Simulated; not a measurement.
The numbers below are computed, except where a source is named.
Th II, configuration [Rn] 5f0.5 6d1 7s1.5 (fractional occupations, a model configuration). Code: a radial shooting solver on a logarithmic mesh with Libxc functionals. Model: scalar-relativistic Kohn-Sham, r2SCAN, spin-unpolarised, spherical densities, finite nucleus; meta-GGA in the generalised Kohn-Sham scheme; Fermi nuclear charge, rms radius 5.7848 fm.

Local quantities along the radius. ELF = 1/(1 + alpha^2) is the electron localisation function; alpha = (tau - tau_W)/tau_unif compares the Pauli kinetic energy density with that of the uniform gas; r v_xc is r times the local exchange-correlation potential (hartree bohr, multiplicative part alone); -r V(r) is the screened charge that the Kohn-Sham potential presents (atomic units). tau is taken from the large components.

r (bohr),ELF,alpha,r v_xc,-r V(r)
0.00145,0.999,0.02552,-0.2174,89.16
0.001981,0.999,0.03120,-0.2618,88.82
0.002728,0.998,0.04091,-0.3175,88.36
0.003756,0.997,0.05845,-0.3831,87.73
0.005132,0.992,0.09202,-0.4556,86.91
0.007067,0.973,0.1676,-0.5383,85.81
0.009733,0.889,0.3525,-0.6235,84.37
0.0133,0.624,0.7764,-0.6032,82.45
0.01831,0.352,1.357,-0.6005,79.97
0.02502,0.416,1.184,-0.7231,77.02
0.03445,0.681,0.6849,-0.9748,73.34
0.04744,0.722,0.6212,-1.086,68.71
0.06481,0.446,1.115,-1.028,63.24
0.08925,0.412,1.194,-1.144,56.90
0.1229,0.697,0.6587,-1.513,49.98
0.1679,0.512,0.9771,-1.368,42.37
0.2312,0.356,1.344,-1.369,34.45
0.3159,0.709,0.6403,-1.844,27.20
0.4351,0.517,0.9665,-1.558,20.25
0.5991,0.373,1.297,-1.392,14.73
0.8185,0.657,0.7219,-1.540,10.57
1.127,0.389,1.254,-1.262,7.097
1.54,0.506,0.9881,-1.280,4.943
2.121,0.575,0.8602,-1.161,3.402
2.92,0.228,1.839,-0.8469,2.344
3.99,0.322,1.450,-0.8865,2.035
5.494,0.406,1.210,-0.6155,1.638
7.566,0.071,3.625,0.07316,0.9280
10.34,0.001,36.45,-0.04899,1.049

On this mesh the ELF has minima near r = 0.021, 0.076, 0.20, 0.51, 1.3, 3.4 bohr, which separate the shells, and maxima near 0.040 (0.74), 0.12 (0.70), 0.32 (0.71), 0.82 (0.66), 1.8 (0.63), 4.7 (0.43).

The calculation behind this took 0.17 s on one thread (processor not recorded).
